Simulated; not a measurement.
Input (CCSD(T)/6-31G*):

Input:
```yaml
crystal:
  periodic: [false, false, false]
  atoms:
    - {symbol: C, position_ang: [2.02729628, -0.84306265, 0.07359604]}
    - {symbol: C, position_ang: [0.61753875, -0.41031546, 0.47633753]}
    - {symbol: C, position_ang: [-0.48435974, -1.04647323, -0.30991352]}
    - {symbol: C, position_ang: [-1.54932315, -0.06787126, -0.67663895]}
    - {symbol: C, position_ang: [-1.18625632, 1.18701643, 0.14456864]}
    - {symbol: C, position_ang: [0.33706373, 1.09687123, 0.29822087]}
    - {symbol: H, position_ang: [2.21527425, -0.60953064, -0.97680827]}
    - {symbol: H, position_ang: [2.78116835, -0.33152337, 0.67658582]}
    - {symbol: H, position_ang: [2.16398811, -1.91789535, 0.20867591]}
    - {symbol: H, position_ang: [0.49099782, -0.65702357, 1.54465438]}
    - {symbol: H, position_ang: [-0.50662733, -2.09662746, -0.56823645]}
    - {symbol: H, position_ang: [-1.52610016, 0.16011911, -1.75341206]}
    - {symbol: H, position_ang: [-2.56221883, -0.43099802, -0.47375995]}
    - {symbol: H, position_ang: [-1.51544779, 2.11466981, -0.32465132]}
    - {symbol: H, position_ang: [-1.66042754, 1.13051058, 1.12798245]}
    - {symbol: H, position_ang: [0.82389397, 1.44206698, -0.61958538]}
    - {symbol: H, position_ang: [0.72374164, 1.69924144, 1.12153118]}
basis:
  gaussian:
    orbitals: 6-31G*
magnetization: {spin_polarized: true, initial_magnetization: 1}
correlation: {method: ccsd_t, electrons: outside_noble_gas}
```

Output:

```
Functional definition: HF
integrals: 0.32 GiB planned
1220 factors; integrals over basis functions are off by at most 6.7e-4 eV
0.56 GiB of device memory are held for the factors and their scratch space
mean field: 0.49 GiB planned
mean field evaluation 1: about -6352.3808 eV, gradient 2.3e1 eV
mean field evaluation 2: about -6352.3797 eV, gradient 2.3e1 eV
mean field evaluation 4: about -6355.8075 eV, gradient 3.2e0 eV
mean field evaluation 8: about -6355.8879 eV, gradient 3.7e-4 eV
mean field evaluation 16: about -6355.8128 eV, gradient 3.2e0 eV
mean field evaluation 32: about -6355.8875 eV, gradient 6.2e-6 eV
mean field -6355.88749560 eV, -233.5745572879 hartree, gradient 1.8e-6 eV, S^2 0.764558; 1 other end points of the search recorded, 0 dependent functions left out
6 core orbitals not correlated
reference -6355.88749560 eV, -233.5745572879 hartree; 18, 17 occupied and 88, 89 virtual orbitals, 1220 factors
second order -20.62942219 eV of doubles, -0.00000000 eV of singles
coupled cluster: 2.81 GiB planned
cycle   1  -21.78724587 eV  change    -1.2e0 eV  update   9.7e-2
cycle   2  -22.41850415 eV  change   -6.3e-1 eV  update   2.9e-2
cycle   3  -22.52215830 eV  change   -1.0e-1 eV  update   1.2e-2
cycle   4  -22.52529572 eV  change   -3.1e-3 eV  update   3.9e-3
cycle   5  -22.52575574 eV  change   -4.6e-4 eV  update   1.6e-3
cycle   6  -22.52552518 eV  change    2.3e-4 eV  update   5.7e-4
cycle   7  -22.52546431 eV  change    6.1e-5 eV  update   1.7e-4
cycle   8  -22.52547656 eV  change   -1.2e-5 eV  update   6.5e-5
cycle   9  -22.52546422 eV  change    1.2e-5 eV  update   2.3e-5
perturbative correction -0.71002259 eV, -0.0260928489 hartree
Total energy: -6379.12298241 eV, -234.4284456787 hartree
```

It need not be the lowest isomer of its formula.
